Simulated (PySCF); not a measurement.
PySCF input (BP86/def2-TZVPD):

```python
from pyscf import gto, scf, dft

mol = gto.M(
    atom='''
    Cl   -0.00000000   -0.00000000   -2.60541295
    I     0.00000000    0.00000000    0.00000000
    Cl    0.00000000    0.00000000    2.60541295
    ''',
    basis='def2-tzvpd',
    ecp='def2-tzvp',
    charge=-1,
    spin=0,
    verbose=4,
)

mf = dft.RKS(mol, xc='bp86').density_fit(auxbasis='def2-universal-jkfit')
mf.grids.level = 3
mf.conv_tol = 1e-9
mf.max_cycle = 100
mf.max_memory = 1500
mf.kernel()
if not mf.converged:
    mf = mf.newton()
    mf.kernel(mf.make_rdm1())
mf.analyze()
```

End of the output:

```
Extra cycle  E= -1218.50414021989  delta_E= 4.55e-13  |g|= 4.04e-07  |ddm|= 6.94e-07
converged SCF energy = -1218.50414021989
**** SCF Summaries ****
Total Energy =                       -1218.504140219893088
Nuclear Repulsion Energy =             201.989759918841344
One-electron Energy =                -2203.727059565811032
Two-electron Energy =                  783.233159427076544
Two-electron Coulomb Energy =          862.380401508417663
DFT Exchange-Correlation Energy =      -79.147242081341076
HOMO-LUMO gap [eV] =                     2.683850907431309
**** MO energy ****
MO #1   energy= -100.522949218094  occ= 2
MO #2   energy= -100.522945887815  occ= 2
MO #3   energy= -8.98697036177541  occ= 2
MO #4   energy= -8.98696231878671  occ= 2
MO #5   energy= -6.80762937968951  occ= 2
MO #6   energy= -6.80762777526387  occ= 2
MO #7   energy= -6.80090732005775  occ= 2
MO #8   energy= -6.80090732001032  occ= 2
MO #9   energy= -6.80090361996687  occ= 2
MO #10  energy= -6.80090361991919  occ= 2
MO #11  energy= -6.47044436632505  occ= 2
MO #12  energy= -4.54277247157026  occ= 2
MO #13  energy= -4.52350882143951  occ= 2
MO #14  energy= -4.52350882126821  occ= 2
MO #15  energy= -1.67732654663898  occ= 2
MO #16  energy= -1.67248596072607  occ= 2
MO #17  energy= -1.67248596059354  occ= 2
MO #18  energy= -1.6572818224976   occ= 2
MO #19  energy= -1.65728132989738  occ= 2
MO #20  energy= -0.55820243974526  occ= 2
MO #21  energy= -0.543663921479988 occ= 2
MO #22  energy= -0.460858353979502 occ= 2
MO #23  energy= -0.199572925605935 occ= 2
MO #24  energy= -0.127856815024932 occ= 2
MO #25  energy= -0.127856815005524 occ= 2
MO #26  energy= -0.107661193774635 occ= 2
MO #27  energy= -0.105434297784117 occ= 2
MO #28  energy= -0.105434297702544 occ= 2
MO #29  energy= -0.0623546518326133 occ= 2
MO #30  energy= -0.0623546517659233 occ= 2
MO #31  energy= 0.0362750507218043 occ= 0
MO #32  energy= 0.12715392304216   occ= 0
MO #33  energy= 0.131461865765103  occ= 0
MO #34  energy= 0.136964144865815  occ= 0
MO #35  energy= 0.136964144892135  occ= 0
MO #36  energy= 0.154327235762806  occ= 0
MO #37  energy= 0.172183056745538  occ= 0
MO #38  energy= 0.172183056760558  occ= 0
MO #39  energy= 0.189916618828401  occ= 0
MO #40  energy= 0.20498595945512   occ= 0
MO #41  energy= 0.204985959466281  occ= 0
MO #42  energy= 0.211668300107937  occ= 0
MO #43  energy= 0.211668647371939  occ= 0
MO #44  energy= 0.254808052852335  occ= 0
MO #45  energy= 0.254808052887649  occ= 0
MO #46  energy= 0.291695791333112  occ= 0
MO #47  energy= 0.292489067536183  occ= 0
MO #48  energy= 0.308540741883443  occ= 0
MO #49  energy= 0.308540928522778  occ= 0
MO #50  energy= 0.340428492553183  occ= 0
MO #51  energy= 0.35406374243244   occ= 0
MO #52  energy= 0.35406429245531   occ= 0
MO #53  energy= 0.354742377216337  occ= 0
MO #54  energy= 0.354742377273985  occ= 0
MO #55  energy= 0.365680302639223  occ= 0
MO #56  energy= 0.393370646687477  occ= 0
MO #57  energy= 0.393370646712596  occ= 0
MO #58  energy= 0.398172315359771  occ= 0
MO #59  energy= 0.398172315371525  occ= 0
MO #60  energy= 0.471989560724998  occ= 0
MO #61  energy= 0.474556763846165  occ= 0
MO #62  energy= 0.474557227345364  occ= 0
MO #63  energy= 0.48233822146712   occ= 0
MO #64  energy= 0.510088688482753  occ= 0
MO #65  energy= 0.511470161414935  occ= 0
MO #66  energy= 0.511470161466424  occ= 0
MO #67  energy= 0.61373056767343   occ= 0
MO #68  energy= 0.613730567709738  occ= 0
MO #69  energy= 0.705346458954693  occ= 0
MO #70  energy= 0.705346458981916  occ= 0
MO #71  energy= 0.708715351149422  occ= 0
MO #72  energy= 0.714920410651883  occ= 0
MO #73  energy= 0.714921041778738  occ= 0
MO #74  energy= 0.728226197437821  occ= 0
MO #75  energy= 0.736946022447285  occ= 0
MO #76  energy= 0.736946885924204  occ= 0
MO #77  energy= 0.749904176642528  occ= 0
MO #78  energy= 0.749904176676732  occ= 0
MO #79  energy= 0.806260465225694  occ= 0
MO #80  energy= 0.806260465261393  occ= 0
MO #81  energy= 0.817978380409407  occ= 0
MO #82  energy= 0.902625189584813  occ= 0
MO #83  energy= 0.929536301423943  occ= 0
MO #84  energy= 0.959089867679721  occ= 0
MO #85  energy= 0.959091306162819  occ= 0
MO #86  energy= 0.960797117977597  occ= 0
MO #87  energy= 0.960797117977633  occ= 0
MO #88  energy= 0.994289827727234  occ= 0
MO #89  energy= 1.00218383083282   occ= 0
MO #90  energy= 1.00218383094327   occ= 0
MO #91  energy= 1.15798809405702   occ= 0
MO #92  energy= 1.28795056274704   occ= 0
MO #93  energy= 1.28795056290163   occ= 0
MO #94  energy= 1.28944183001419   occ= 0
MO #95  energy= 1.52236855841404   occ= 0
MO #96  energy= 1.56646219185345   occ= 0
MO #97  energy= 1.566463147581     occ= 0
MO #98  energy= 1.61286890527028   occ= 0
MO #99  energy= 1.61286890537951   occ= 0
MO #100 energy= 1.80326721987923   occ= 0
MO #101 energy= 1.99482224275607   occ= 0
MO #102 energy= 1.99483233875341   occ= 0
MO #103 energy= 2.01428180931124   occ= 0
MO #104 energy= 2.01429200569234   occ= 0
MO #105 energy= 2.0542711053933    occ= 0
MO #106 energy= 2.05427110544789   occ= 0
MO #107 energy= 2.05703314917352   occ= 0
[...]
```

It need not be the lowest isomer of its formula.
